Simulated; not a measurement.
`SCBCl` + `C=C=CC` → `C=C=C(C)BCl` + CH₃SH at 500 K and 1 bar (formal exchange of groups at a B–C bond).

Program: an electronic-structure code. Geometries: PBE0-D4/def2-TZVP. ΔE: electronic, gas phase. CBS: MP2 limit from def2 TZ/QZ plus the TZ coupled-cluster correction, frozen cores. This one scheme is used for every species. Each species was taken in one conformer, which may not be the lowest.

| species | CCSD(T)/CBS energy (Eh) | H − E (kJ/mol) | S (J/(mol·K)) |
| --- | --- | --- | --- |
| `SCBCl` | -922.83743 | 169.2 | 385.3 |
| `C=C=CC` | -155.75749 | 255.9 | 339.0 |
| `C=C=C(C)BCl` | -640.38080 | 282.3 | 424.7 |
| CH₃SH | -438.22835 | 145.1 | 283.7 |

H − E and S are ideal-gas, rigid-rotor, harmonic terms from PBE0-D4/def2-TZVP, for one conformer and one mirror image of each species. 1 Eh = 2625.50 kJ/mol, R = 8.31446 J/(mol·K).

Problem. By hand: ΔE, ΔH, ΔS and ΔG.

Solution. ΔE = (-640.38080) + (-438.22835) − (-922.83743) − (-155.75749) = -0.01423 Eh = -37.4 kJ/mol. Δ(H − E) = 282.3 + 145.1 − 169.2 − 255.9 = 2.3, so ΔH = -35.1 kJ/mol. ΔS = 424.7 + 283.7 − 385.3 − 339.0 = -15.9 J/(mol·K). ΔG = -35.1 − 500 × (-15.9)/1000 = -27.2 kJ/mol.

Problem. By hand: the equilibrium constant, and the temperature at which ΔG would vanish if ΔH and ΔS stayed fixed.

Solution. log₁₀ K = −ΔG/(RT ln 10) = 2.8. ΔG = 0 at ΔH/ΔS = 2208 K, though so small a ΔS makes that figure unsure.

ΔH outweighs TΔS. A doubt of 5 kJ/mol in ΔE shifts log₁₀ K by 0.5 here. Other conformers and mirror images would add mixing entropy, several J/(mol·K) or more a flexible species. Modes under 60 cm⁻¹, often nearly free rotors, make the harmonic entropy too high. These are equilibria of isolated gas molecules and say nothing of rates. Largest T1 diagnostic: 0.012 (customary marks: 0.02 for closed shells, 0.045 for open ones).

Wall times of runs on species here (6 to 12 atoms): PBE0-D4/def2-TZVP relaxation (4 runs), 2.7 s to 2 min each; PBE0-D4/def2-TZVP vibrational analysis (4 runs), 7.5 s to 4 min each. They ran on 2 to 4 threads of various Arm Neoverse and Intel Xeon processors. The hosts were shared, and the program was a development build.
